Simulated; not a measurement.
A set of 12 reactions (group exchange), with CCSD(T)/CBS values in kJ/mol:

| reaction | ΔE |
| --- | --- |
| `C=C[Te][SiH3]` + `COC(C)=O` → `CC(=O)[Te][SiH3]` + `C=COC` | 57.1 |
| `[CH3][Ga]([CH3])[TeH]` + `O[SiH2][SiH3]` → `O[SiH]([SiH3])[TeH]` + `[CH3][GaH][CH3]` | 57.4 |
| `C[SiH2][GeH2][CH3]` + `OI` → `C[SiH2][GeH2][OH]` + `CI` | -131.7 |
| `BC(N)=O` + `N[SiH2]F` → `B[SiH2]F` + `NC(N)=O` | 108.3 |
| `CCB(F)F` + `C#N` → `N#CB(F)F` + `CC` | -18.6 |
| `[Cl][GeH]([Cl])[Cl]` + `CCS` → `[SH][GeH]([Cl])[Cl]` + `CCCl` | 28.1 |
| `[CH3][Al]([Cl])[I]` + CH₃NH₂ → `N[CH2][Al]([Cl])[I]` + CH₄ | 17.7 |
| `CC(F)[TeH]` + `C1=NC1` → `[TeH]C1=NC1` + `CCF` | -33.1 |
| `BN[SiH]1CN1` + CH₃SH → `SC[SiH]1CN1` + `BN` | 50.0 |
| `[SeH][SiH]1BS1` + CH₄ → `C[SiH]1BS1` + H₂Se | 71.4 |
| `[NH2][Ge]([F])([F])[F]` + CH₄ → `[CH3][Ge]([NH2])([F])[F]` + H–F | 55.1 |
| `[CH3][Ga]([Cl])[C]#N` + `CC(C)C` → `CC(C)(C)C#N` + `[CH3][GaH][Cl]` | 46.4 |

Gas-phase electronic energies from the program, PBE0-D4/def2-TZVP geometries. CBS: MP2 limit from def2 TZ/QZ plus the TZ coupled-cluster correction, frozen cores. This one scheme is used for every species. DFT in def2-TZVPP. B3LYP here is the variant with VWN-RPA as its local correlation; programs differ in this. def2 core potentials past Kr. For Ga, Ge, I, Se, Te outer-core shells are correlated without core-valence functions, which leaves a few kJ/mol of doubt a bond. Scalar relativity is left out up to krypton. One conformer a species, not always the lowest. Close contacts that the SMILES don't draw, and that count in the energies: O···B 1.68 Å in `BC(N)=O`.

Q: Give the mean, mean absolute and largest difference (level minus CCSD(T)/CBS, kJ/mol) for: PBE-D4, r2SCAN-D4, B3LYP-D4, ωB97X-V, ωB97M-V, B2PLYP, PBE, r2SCAN, PBE0, B3LYP, HF/def2-TZVPP, SCS-MP2/def2-TZVPP, CCSD(T)/def2-TZVPP, MP2/CBS(def2). (Best estimate.)

A: the program gave:
| level | mean | mean absolute | largest |
| --- | --- | --- | --- |
| PBE-D4 | -4.6 | 7.4 | -19.8 |
| r2SCAN-D4 | -2.0 | 4.8 | 15.0 |
| B3LYP-D4 | -2.1 | 4.5 | -10.6 |
| ωB97X-V | -0.4 | 3.3 | 12.2 |
| ωB97M-V | 0.2 | 3.0 | 9.0 |
| B2PLYP | 0.1 | 3.8 | 14.7 |
| PBE | -3.8 | 6.6 | -17.2 |
| r2SCAN | -1.8 | 4.7 | 16.0 |
| PBE0 | -2.4 | 3.5 | -6.6 |
| B3LYP | -0.7 | 4.9 | 15.9 |
| HF/def2-TZVPP | 1.9 | 15.6 | -37.1 |
| SCS-MP2/def2-TZVPP | 0.9 | 4.6 | 12.6 |
| CCSD(T)/def2-TZVPP | 0.3 | 2.6 | 7.8 |
| MP2/CBS(def2) | -0.1 | 3.2 | 11.4 |

The largest T1 diagnostic in the set is 0.016, for `BC(N)=O` (customary mark 0.02).

CCSD(T)/CBS is a level of theory with its own doubt, and the functionals carry their triple-zeta basis error, so these figures describe this set and don't rank the functionals.

Wall-clock times of runs on species here (2 to 15 atoms): PBE-D4/def2-TZVPP single point (46 runs), 0.2 to 9.5 s each on 2 to 4 threads, plus one NVIDIA H100 GPU for 2 of the runs; r2SCAN-D4/def2-TZVPP single point (46 runs), 0.5 to 13 s each on 2 to 4 threads, plus one NVIDIA H100 GPU for 2 of the runs; wB97M-V/def2-TZVPP single point (46 runs), 0.55 to 29 s each on 2 to 4 threads, plus one NVIDIA H100 GPU for 2 of the runs; PBE0-D4/def2-TZVP vibrational analysis (42 runs), 1.2 s to 5.7 min each on 2 to 4 threads, plus one NVIDIA H100 GPU for 2 of the runs. They ran on various AMD EPYC, Arm Neoverse and Intel Xeon processors (where recorded). Some hosts and some GPUs were shared, so the times are rough. The program was a development build.
